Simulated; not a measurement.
Reaction (formal exchange of groups at a Te–C bond): `OB(O)[Te]C(F)(F)F` + `C[SiH2]Br` → `C[SiH2][Te]B(O)O` + `FC(F)(F)Br`

Computed with an electronic-structure code on PBE0-D4/def2-TZVP structures; ΔE is electronic, products minus reactants. CBS: MP2 limit from def2 TZ/QZ plus the TZ coupled-cluster correction, frozen cores. Functionals use def2-TZVPP. B3LYP here is the variant with VWN-RPA as its local correlation; programs differ in this. def2 core potentials past Kr. For Br, Te outer-core shells are correlated without core-valence functions, which leaves a few kJ/mol of doubt a bond. Scalar relativity is left out up to krypton. One conformer a species, not always the lowest.

`OB(O)[Te]C(F)(F)F`:

Cartesian coordinates in Å:
```
O 0.480 1.533 0.416
B 1.277 0.457 0.235
O 2.601 0.512 0.506
Te 0.624 -1.498 -0.524
C -1.494 -1.037 -0.402
F -2.194 -1.890 -1.145
F -1.969 -1.100 0.843
F -1.777 0.208 -0.850
H -0.430 1.430 0.125
H 2.882 1.386 0.797
```

`C[SiH2]Br`:

```xyz
8

C     0.828    0.545   -0.245
Si   -0.570   -0.579    0.239
Br   -2.509    0.494    0.007
H     1.782    0.022   -0.132
H     0.845    1.435    0.387
H     0.728    0.860   -1.286
H    -0.472   -0.996    1.659
H    -0.633   -1.781   -0.628
```

`C[SiH2][Te]B(O)O`:

```xyz
13

C    -0.292   -2.171   -1.768
Si   -0.538   -0.568   -0.837
Te    1.330   -0.362    0.817
B     0.601    1.553    1.581
O    -0.524    2.077    1.038
O     1.237    2.230    2.577
H    -0.312   -3.025   -1.087
H     0.664   -2.174   -2.295
H    -1.090   -2.302   -2.504
H    -1.835   -0.572   -0.114
H    -0.503    0.591   -1.764
H    -0.764    2.919    1.440
H     2.026    1.803    2.915
```

`FC(F)(F)Br`:

```xyz
5

F     0.456   -0.940   -0.877
C     0.001    0.033   -0.109
F    -1.218    0.352   -0.502
F     0.784    1.088   -0.249
Br   -0.023   -0.534    1.737
```

```csv
level,ΔE (eV)
r2SCAN-D4,0.60
B3LYP-D4,0.65
ωB97X-V,0.63
B2PLYP,0.64
HF/def2-TZVPP,0.66
CCSD/def2-TZVPP,0.60
CCSD(T)/def2-TZVPP,0.59
MP2/def2-QZVPP,0.57
```

(1) What does CCSD(T)/CBS give? (Best estimate.)

Largest T1 diagnostic among the species: 0.013.

## Answers

(1) The calculation gave: +0.63 eV. The listed levels differ from it by -0.03, 0.02, 0.00, 0.01, 0.03, -0.03, -0.04, -0.06 eV.

In def2-TZVPP, CCSD(T) changes the Hartree–Fock value by −0.07 eV (the triples alone add −0.01 eV) and MP2 changes it by −0.11 eV.

CCSD(T)/CBS has its own doubt, a few kJ/mol and more with outer-core shells, so smaller differences from it don't rank the levels.

Wall times of runs on species here (5 to 13 atoms): PBE0-D4/def2-TZVPP single point (4 runs), 1.2 to 2.8 s each on 2 to 4 threads, plus one NVIDIA H100 GPU for 2 of the runs; wB97X-V/def2-TZVPP single point (4 runs), 2.6 to 3.9 s each on 2 to 4 threads, plus one NVIDIA H100 GPU for 2 of the runs; CCSD(T)/def2-TZVPP single point (4 runs), 8 to 24 s each on 2 to 4 threads, plus one NVIDIA H100 GPU for 2 of the runs; PBE0-D4/def2-TZVP vibrational analysis (2 runs), 26 to 42 s each on 2 to 4 threads. They ran on AMD EPYC 7R13 or Arm Neoverse V2 (where recorded). Some hosts and some GPUs were shared, and the program was a development build.
